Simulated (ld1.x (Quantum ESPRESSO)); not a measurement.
Ac, TM: configuration errors across variants

actinium (Ac), norm-conserving Troullier–Martins (Kleinman–Bylander form), made with ld1.x (Quantum ESPRESSO) 7.5 (PBEsol, scalar-relativistic). Core [Xe] 4f14 5d10 6s2, reference 5f0 6p6 6d1 7s1.75 7p0.25. Waves: 7s (bound): rc 2.75 bohr; 6p (bound): rc 2.20 bohr; 5f (bound, empty): rc 1.95 bohr; 6d (bound): rc 3.90 bohr. Local part: the d channel. Core correction: none.

Occupied shells without a wave of their own: 7p. They enter only through the test configuration that unscreens the potential.

All-electron excitation energies from the reference (eV): (1) 5f0 6p6 6d1 7s2 7p0 -0.706; (2) 5f0 6p6 6d1 7s1 7p0 5.591; (3) 5f0 6p6 6d1 7s0 7p0 16.828; (4) 5f0 6p6 6d2 7s1 7p0 1.053; (5) 5f0 6p6 6d0 7s0 7p0 33.871; (6) 5f0 6p6 6d0 7s2 7p1 0.744.

On the changes marked as counting shells twice: ld1.x takes every shell without a wave as core, so the model core holds the marked electrons as well and exchange and correlation see them twice. This cancels in the reference configuration, but the file is broken for other ones, and its errors say nothing about a proper core correction.

Tests that are not counted but printed errors over 1 eV. “base”: 5f1 6p6 6d0 7s2 7p0 (all-electron atom not converged, printed error +705 eV). “local potential all-electron potential smoothed inside 3.05 bohr (lloc = -1)”: 5f1 6p6 6d0 7s2 7p0 (all-electron atom not converged, printed error +716 eV). “all radii scaled by about 1.19 (s 3.28, p 2.62, d 4.66, f 2.32 bohr)”: 5f0 6p6 6d0 7s2 7p1 (solver errors, printed error -9.4 eV); 5f1 6p6 6d0 7s2 7p0 (all-electron atom not converged, printed error +705 eV). “wave 7s (bound): rc 2.75 bohr becomes 7s (bound): rc 2.76 bohr”: 5f1 6p6 6d0 7s2 7p0 (all-electron atom not converged, printed error +705 eV). “wave 6p (bound): rc 2.20 bohr becomes 6p (bound): rc 1.40 bohr”: 5f1 6p6 6d0 7s2 7p0 (all-electron atom not converged, printed error +704 eV).

3 further variants failed, have other tests or another functional or relativity, and are left out.

A true bound ghost makes a file unfit for plane-wave use even where its test errors are small: the radial tests pick states by their node count and pass the ghost by. Where a test does run into it, the solver fails or the error is huge.

Errors AE − PS in meV (a dash: test not solved or not reliable):

```csv
change,(1),(2),(3),(4),(5),(6),bound ghosts
base,-7.8,-20,+13,-22,+21,+6.8,s
local potential all-electron potential smoothed inside 3.05 bohr (lloc = -1),-133,+827,+1916,-166,+3105,–,"p, s"
"all radii scaled by about 1.19 (s 3.28, p 2.62, d 4.66, f 2.32 bohr)",-7.0,-25,-35,-19,+23,–,s
wave 7s (bound): rc 2.75 bohr becomes 7s (bound): rc 2.76 bohr,-7.8,-20,+13,-22,+21,+6.8,s
wave 6p (bound): rc 2.20 bohr becomes 6p (bound): rc 1.40 bohr,-8.0,-29,-21,-21,-9.5,-0.3,s
wave 5f (bound): rc 1.95 bohr becomes 5f (bound): rc 1.40 bohr,-7.8,-20,+13,-22,+21,+6.8,s
core correction a·sin(br)/r model core inside 0.88 bohr (7p counted twice),-11,-66,-155,-25,-226,-5.8,s
```

(1) Give the same row for: wave 6d (bound): rc 3.90 bohr becomes 6d (bound): rc 4.56 bohr.

Results:

(1) -4.4, -18, +15, -28, +48, -10; bound ghosts: s. Not counted: 5f1 6p6 6d0 7s2 7p0 (all-electron atom not converged, printed error +705 eV).

Timing: 8 timed runs behind this took 4.4 to 7 s of wall time each (median 5.5 s), on one thread (processor not recorded).
